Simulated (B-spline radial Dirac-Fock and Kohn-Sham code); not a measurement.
Level of theory: Dirac-Fock densities; a radial B-spline solver.

Question: This computed X-ray form factor belongs to an atom or ion in its tabulated ground configuration. Which?

```
sin θ/λ (Å⁻¹)      f₀
         0.13  13.983
         0.23  13.948
         0.33  13.893
          0.4  13.844
         0.59  13.665
         1.05  12.990
         2.26  10.332
         2.73   9.285
         3.31   8.151
```

Answer: Fr⁷³⁺, with 14 electrons in [Ne] 3s2 3p2. f₀ tends to the number of electrons as s goes to zero, which the first rows give only roughly, and the rate of fall reflects the nuclear charge, 87.

Question: This computed X-ray form factor belongs to an atom or ion in its tabulated ground configuration. Which?

| sin θ/λ (Å⁻¹) | f₀ |
| --- | --- |
| 0.05 | 2.000 |
| 0.1 | 1.999 |
| 0.25 | 1.996 |
| 0.3 | 1.994 |
| 1.2 | 1.908 |
| 1.8 | 1.802 |
| 2 | 1.760 |
| 5 | 1.006 |
| 6 | 0.792 |

Answer: Fe²⁴⁺, with 2 electrons in 1s2. f₀ tends to the number of electrons as s goes to zero, which the first rows give only roughly, and the rate of fall reflects the nuclear charge, 26.
